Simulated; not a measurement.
Reactions of BCl$_{2}$GeH$_{5}$Si, SMILES `[SiH3][GeH2][B](Cl)Cl`.

Calculated with an electronic-structure code (gas phase, PBE0-D4/def2-TZVP geometries, no zero-point term in ΔE). CBS: MP2 limit from def2 TZ/QZ plus the TZ coupled-cluster correction, frozen cores. This one scheme is used for every species. def2 core potentials past Kr. For Ge, In, Mg outer-core shells are correlated without core-valence functions, which leaves a few kJ/mol of doubt a bond. Scalar relativity is left out up to krypton. One conformer a species, not always the lowest.

(1) Order these by ΔE at CCSD(T)/CBS, lowest first. (Best estimate.)
A. `[SiH3][GeH2][B](Cl)Cl` + SiH₄ → `[SiH3]B(Cl)Cl` + `[SiH3][GeH3]`
B. `[SiH3][GeH2][B](Cl)Cl` + `COBF` → `FBOC[SiH3]` + `Cl[B](Cl)[GeH3]`
C. `[SiH3][GeH2][B](Cl)Cl` + `[GeH3][SiH2][GeH2][SiH2][GeH3]` → `[SiH3][GeH2][GeH2][SiH2][GeH3]` + `ClB(Cl)[SiH2][GeH3]`
D. `[SiH3][GeH2][B](Cl)Cl` + `OCO[SiH3]` → `[SiH3]OB(Cl)Cl` + `O[CH2][GeH2][SiH3]`
E. `[SiH3][GeH2][B](Cl)Cl` + `[CH3][Mg][OH]` → `[CH3][Mg][O][SiH3]` + `Cl[B](Cl)[GeH3]`
F. `[SiH3][GeH2][B](Cl)Cl` + H₂O → `O[SiH3]` + `Cl[B](Cl)[GeH3]`
G. `[SiH3][GeH2][B](Cl)Cl` + `C#COC=C` → `C#C[O][GeH2][SiH3]` + `C=CB(Cl)Cl`
H. `[SiH3][GeH2][B](Cl)Cl` + `[CH3][In]([OH])[F]` → `[CH3][In]([F])[O][SiH3]` + `Cl[B](Cl)[GeH3]`

Largest T1 diagnostic: 0.016, for `[CH3][In]([OH])[F]`.

## Answers

(1) D (-156.2 kJ/mol), G (-120.5 kJ/mol), E (-99.5 kJ/mol), H (-81.6 kJ/mol), F (-56.0 kJ/mol), C (-4.4 kJ/mol), A (+18.9 kJ/mol), B (+43.0 kJ/mol).

Wall-clock times of runs on species here (3 to 17 atoms): PBE0-D4/def2-TZVP relaxation (22 runs), 0.8 s to 1.8 min each on 2 to 4 threads, plus one NVIDIA H100 GPU for 5 of the runs; PBE0-D4/def2-TZVP vibrational analysis (15 runs), 0.8 s to 4 min each on 2 to 4 threads, plus one NVIDIA H100 GPU for one of the runs. They ran on various AMD EPYC and Arm Neoverse processors (where recorded). Some hosts and some GPUs were shared, and the program was a development build.
